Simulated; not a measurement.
A set of 12 reactions (redistribution), with CCSD(T)/CBS values in kJ/mol:

| reaction | ΔE |
| --- | --- |
| `C[O][SnH2][F]` + `[CH3][AlH][SH]` → `[CH3][SnH2][F]` + `C[O][AlH][SH]` | -96.8 |
| `[AlH2][O][SiH3]` + `[F][Ga]([Br])[Br]` → `[SiH3][O][AlH][Br]` + `[F][GaH][Br]` | -58.0 |
| `Cl[SiH2]I` + `C[S][GeH2][CH3]` → `CS[SiH2]I` + `[CH3][GeH2][Cl]` | -3.0 |
| `[F][Zn][O][SiH3]` + `CC(C)OB(N)N` → `NB(N)O[SiH3]` + `CC(C)[O][Zn][F]` | 14.8 |
| `BCS[SiH](F)Cl` + `C[SiH2]F` → `C[SiH](F)Cl` + `BCS[SiH2]F` | 17.7 |
| `B[SiH](F)OC` + `O=C(O)O[SiH2][SiH3]` → `B[Si](O)(F)OC` + `O=CO[SiH2][SiH3]` | -121.9 |
| `[BH2][Zn][OH]` + `[CH3][Sb]([CH3])[SiH3]` → `[BH2][Sb]([CH3])[CH3]` + `[OH][Zn][SiH3]` | -17.5 |
| `[SiH3][SiH2]Br` + `O[SiH2]SBF` → `O[SiH2]S[SiH2][SiH3]` + `FBBr` | 21.3 |
| `CC[Si]CC` + `C[S][GeH2][Cl]` → `CC[Si]SC` + `C[CH2][GeH2][Cl]` | -70.5 |
| `C[SiH2][SiH](N)O` + `O[SiH](F)F` → `C[SiH2][SiH](O)F` + `N[SiH](O)F` | 0.5 |
| `[NH2][In]([SH])[O][SiH3]` + `C=C(C)[SiH2][SiH3]` → `C=C([SiH3])[SiH2][SiH3]` + `C[O][In]([NH2])[SH]` | 173.4 |
| `[SiH3]/C=C/[SiH3]` + `FC1(F)N[SiH2]1` → `FC1([SiH3])N[SiH2]1` + `F/C=C/[SiH3]` | 23.1 |

Calculated with an electronic-structure code (gas phase, PBE0-D4/def2-TZVP geometries, no zero-point term in ΔE). CBS: MP2 limit from def2 TZ/QZ plus the TZ coupled-cluster correction, frozen cores. This one scheme is used for every species. Double bonds are as drawn, so ΔE can hold a change between cis and trans. DFT in def2-TZVPP. B3LYP here is the variant with VWN-RPA as its local correlation; programs differ in this. def2 core potentials past Kr. For Br, Ga, Ge, I, In, Sb, Sn outer-core shells are correlated without core-valence functions, which leaves a few kJ/mol of doubt a bond. Scalar relativity is left out up to krypton. Each species was taken in one conformer, which may not be the lowest. Close contacts that the SMILES don't draw, and that count in the energies: S···B 2.11 Å in `BCS[SiH](F)Cl`.

(1) Give the mean, mean absolute and largest difference (level minus CCSD(T)/CBS, kJ/mol) for: r2SCAN-D4, ωB97X-V, ωB97M-V, B2PLYP, r2SCAN, B3LYP, HF/def2-TZVPP, SCS-MP2/def2-TZVPP, CCSD/def2-TZVPP, CCSD(T)/def2-TZVPP, MP2/def2-QZVPP, HF/CBS(def2), MP2/CBS(def2), CCSD/CBS(def2). (An estimate is asked.)

The largest T1 diagnostic in the set is 0.017, for `[F][Zn][O][SiH3]` (customary mark 0.02).

CCSD(T)/CBS is a level of theory with its own doubt, and the functionals carry their triple-zeta basis error, so these figures describe this set and don't rank the functionals.

Results:

(1) The program gave:
| level | mean | mean absolute | largest |
| --- | --- | --- | --- |
| r2SCAN-D4 | -0.1 | 3.2 | 9.7 |
| ωB97X-V | 1.1 | 3.8 | 13.3 |
| ωB97M-V | 0.9 | 2.0 | 8.1 |
| B2PLYP | -0.1 | 2.2 | -7.2 |
| r2SCAN | -0.1 | 3.3 | 10.1 |
| B3LYP | -0.8 | 4.1 | -14.3 |
| HF/def2-TZVPP | 0.9 | 11.7 | -46.8 |
| SCS-MP2/def2-TZVPP | 1.3 | 2.7 | 6.0 |
| CCSD/def2-TZVPP | 0.8 | 3.2 | -8.5 |
| CCSD(T)/def2-TZVPP | 0.7 | 1.8 | 4.9 |
| MP2/def2-QZVPP | 1.0 | 2.7 | 7.5 |
| HF/CBS(def2) | 0.9 | 11.6 | -47.3 |
| MP2/CBS(def2) | 0.7 | 2.7 | 7.5 |
| CCSD/CBS(def2) | 0.0 | 2.0 | -8.8 |

Wall times of runs on species here (4 to 18 atoms): PBE0-D4/def2-TZVPP single point (48 runs), 0.8 to 15 s each on 2 to 4 threads, plus one NVIDIA H100 GPU for 4 of the runs; wB97X-V/def2-TZVPP single point (48 runs), 2 to 33 s each on 2 to 4 threads, plus one NVIDIA H100 GPU for 4 of the runs; wB97M-V/def2-TZVPP single point (48 runs), 2.6 to 43 s each on 2 to 4 threads, plus one NVIDIA H100 GPU for 4 of the runs; CCSD(T)/def2-QZVPP single point (4 runs), 12 s to 1.9 min each on one NVIDIA H100 GPU, with 2 threads; PBE0-D4/def2-TZVP relaxation (48 runs), 3.8 s to 4 min each on 2 to 4 threads, plus one NVIDIA H100 GPU for 6 of the runs; PBE0-D4/def2-TZVP vibrational analysis (37 runs), 22 s to 6.7 min each on 2 to 4 threads, plus one NVIDIA H100 GPU for one of the runs. They ran on various AMD EPYC, Arm Neoverse and Intel Xeon processors (where recorded). Some hosts and some GPUs were shared with other jobs. The program was a development build.
